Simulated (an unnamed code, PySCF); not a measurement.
This unnamed-code input computes a B3LYP/def2-TZVPD energy:

Unnamed-code input:
```yaml
crystal:
  periodic: [false, false, false]
  atoms:
    - {symbol: I, position_ang: [-0.00000000, -0.00000000, -1.53486013]}
    - {symbol: I, position_ang: [0.00000000, 0.00000000, 1.53486013]}
basis:
  gaussian:
    orbitals: def2-TZVPD
hamiltonian:
  xc: {name: B3LYP}
magnetization: {spin_polarized: true, initial_magnetization: 2}
output: {forces: true}
```

Question: Write the same calculation for PySCF and say what it gives.

Answer: 
```python
from pyscf import gto, scf, dft

mol = gto.M(
    atom='''
    I    -0.00000000   -0.00000000   -1.53486013
    I     0.00000000    0.00000000    1.53486013
    ''',
    basis='def2-tzvpd',
    ecp='def2-tzvp',
    charge=0,
    spin=2,
    symmetry='D2h',
    verbose=4,
)

mf = dft.UKS(mol, xc='b3lyp').density_fit(auxbasis='def2-universal-jkfit')
mf.grids.level = 3
mf.conv_tol = 1e-9
mf.max_cycle = 100
mf.max_memory = 1500
mf.kernel()
if not mf.converged:
    mf = mf.newton()
    mf.kernel(mf.make_rdm1())
mf.analyze()
```
It gives -595.58130 Eh, and the unnamed code -595.58126 Eh, a difference of 0.04 mEh, from the treatment of integrals and grids.
